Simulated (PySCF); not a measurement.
**Question.** Give a GFN2-xTB geometry of `C=Nc1cccc(S)c1`.

**Answer.** 
Z-matrix in Å and degrees, rows numbered from 1:
```
C 
N   1  1.2541
C   2  1.3840  1  123.44
C   3  1.3955  2  122.44  1    47.84
C   4  1.3829  3  119.86  2   175.83
C   5  1.3818  4  120.65  3     0.86
C   6  1.3912  5  119.52  4    -0.98
S   7  1.7685  6  118.20  5  -179.86
C   7  1.3834  6  120.49  5    -0.22
H   1  1.0939  2  124.72  3     4.32
H   1  1.0807  2  118.15  3  -177.03
H   4  1.0801  3  119.44  2    -2.39
H   5  1.0799  4  119.78  3  -179.50
H   6  1.0789  5  120.84  4   179.49
H   8  1.3317  7   96.04  6   178.43
H   9  1.0798  3  118.82  2     4.08
```

The 6-membered ring C3–C4–C5–C6–C7–C9 has internal angles of 119.5° to 120.6°; it is planar, 0.01 Å rms from its mean plane, widest ring torsion 2°. Of the pairs four or more bonds apart, H15···H16 is among the closest relative to their van der Waals radii: 2.28 Å, 95 % of the sum of Bondi's values. The 2 C–N bonds span 1.254 Å (C1=N2, drawn double) to 1.384 Å (N2–C3, drawn single), a spread of 0.130 Å.

Structure optimised with GFN2-xTB, isolated species.

Point group: C1 (no symmetry element, even within 0.4 Å). GFN2-xTB frequencies: not computed here. One conformer, not necessarily the lowest (C1–N2–C3–C4 48°, C6–C7–S8–H 178°).

Time and hardware: the PBE0/pcSseg-1 NMR shielding run behind this (16 atoms in its input) took 89 s on one thread (processor not recorded).
